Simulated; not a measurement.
A geometry optimisation was started from the structure below. GeI3 (intended: SMILES [I][Ge]([I])[I]), all coordinates scaled by 0.88.

```xyz
4

I      1.9875    -0.8182    -0.1770
Ge    -0.0089    -0.0011     0.6142
I     -1.6980    -1.3094    -0.2313
I     -0.2805     2.1286    -0.2060
```
Charge 0, spin multiplicity 2.

Q: What does the optimisation end at, by PBE0/def2-TZVP with def2 ECPs, unrestricted as run?

A: After 6 energy evaluations the energy has fallen by 28.6 kcal/mol and the intended bonds are there. The end point (C3v): minimum.

Final geometry:
Bond lengths (Å): I1–Ge2 2.533, Ge2–I3 2.533, Ge2–I4 2.533; angles (°): I1–Ge2–I3 110.3, I1–Ge2–I4 110.3, I3–Ge2–I4 110.3.

At the end point <S²> = 0.76. Spin–orbit coupling is left out, which matters for heavy atoms. Bonds are judged by distance (1.2 times the sum of covalent radii, 1.32 for bridging hydrogen, 1.5 where pieces are held stiffly; atoms across a flat four-ring of two O, N, S or halogen bridges, and doubly bridged s-block atoms, are not joined).
